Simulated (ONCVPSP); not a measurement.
PBE ONCV dataset for gadolinium (Gd), scalar-relativistic all-electron reference.

Gd, optimised norm-conserving Vanderbilt (ONCV), made with ONCVPSP 4.0.1 (PBE, scalar-relativistic). Core [Xe], reference 4f7 5d1 6s2. Waves: 6s: rc 3.10 bohr, ncon 4, nbas 7, qcut 1.9 1/bohr, 1 projector; p scattering state at 0.08 Ha: rc 3.30 bohr, ncon 4, nbas 8, qcut 2.2 1/bohr, 2 projectors, debl 1.7 Ha; 5d: rc 3.30 bohr, ncon 3, nbas 8, qcut 5.6 1/bohr, 2 projectors, debl 2.8 Ha; 4f: rc 1.45 bohr, ncon 3, nbas 8, qcut 11.2 1/bohr, 3 projectors, debl 2.3 Ha. Local part: polynomial inside 1.15 bohr (lpopt 5, dvloc0 4 Ha). Core correction: none.

In the p channel the program set the typed energies aside and used 0.050, 1.750 Ha.

All-electron outer shells of the reference configuration (PBE, scalar-relativistic, ld1.x):

| shell | level (eV) | outermost node (bohr) | outermost maximum (bohr) |
| --- | --- | --- | --- |
| 5p | -27.26 | 0.70 | 1.35 |
| 4f | -8.70 | – | 0.56 |
| 6s | -4.13 | 1.60 | 3.37 |
| 5d | -2.53 | 0.79 | 1.95 |

Calculated quality:

| Property | Result |
| --- | --- |
| Cutoffs needed | 55 Ha and 60 Ha (the cutoffs (Ha) at which the residual kinetic energy of the hardest occupied pseudo-wave falls to 1 and 0.1 mHa per electron) |
| Ghost test | ghosts flagged at negative energy: s at -201.5 eV, s at -8.0 eV, p at -39.2 eV (a further GHOST(-) flag falls on a real empty level of the atom); GHOST(+) flagged for d at 559.0 eV; a true bound ghost makes a file unfit for plane-wave use |
| Configuration tests | 3 of 4 tests not solved or not reliable |

Generation and tests took about 4.5 s on one core of a shared server CPU.
